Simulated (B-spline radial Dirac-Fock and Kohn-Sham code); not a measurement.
## Core and valence levels of Db⁸⁴⁺

System: the Db⁸⁴⁺ ion, configuration [Ar] 3d3 (predicted ground configuration); nuclear rms radius 5.9599 fm (A = 268).

Level of theory: relaxed Dirac-Fock hole states (ΔSCF) with Breit and QED corrections and a finite nucleus; a radial finite-basis atomic code. Correlation and solid-state effects are left out. Energies are counted from the vacuum level.

All terms are in eV, carry their sign (relaxation lowers the binding energy) and add up to the binding energy; ⟨r⟩ is the mean radius of the orbital in the initial state.

```tsv
subshell	−ε (Koopmans)	relaxation	Gaunt	retardation	QED	binding energy	⟨r⟩ (bohr)
1s	169644.2	-53.59	-852.82	82.61	-415.23	168405.1	0.011
2s	39524.9	-14.12	-112.21	9.08	-76.62	39331.0	0.045
2p1/2	38579.2	-19.05	-181.34	12.50	-12.51	38378.8	0.036
2p3/2	30908.1	-12.71	-102.43	25.85	-11.74	30807.0	0.048
3s	15163.6	-1.98	-28.11	2.91	-19.51	15116.9	0.115
3p1/2	14766.4	-2.63	-43.99	3.20	-4.06	14718.9	0.106
3p3/2	12742.0	-1.66	-25.64	7.28	-4.04	12718.0	0.125
3d	12045.3	-2.22	-14.95	2.81	0.13	12031.1	0.111
```

For the deepest level, K (1s), the Breit terms make up -0.457 % of the binding energy, QED -0.247 % and orbital relaxation -0.032 %.

Spin-orbit splittings: 2p 7571.8 eV, 3p 2000.9 eV.

Going to the tabulated ground configuration of the next ion removes an electron from M4,5 (3d), computed at 12031.1 eV. NIST lists 12250 ± 200 eV as the ionisation energy of this species (theoretical), +218.88 eV from the computed value. Where a p, d or f shell is open in either ion the computed value averages over both j values and all terms, while the table refers to the lowest levels; that difference holds spin-orbit splitting (largest in heavy or highly charged ions), term energies where several electrons share open shells, and correlation, and it can reach 10 % or more.
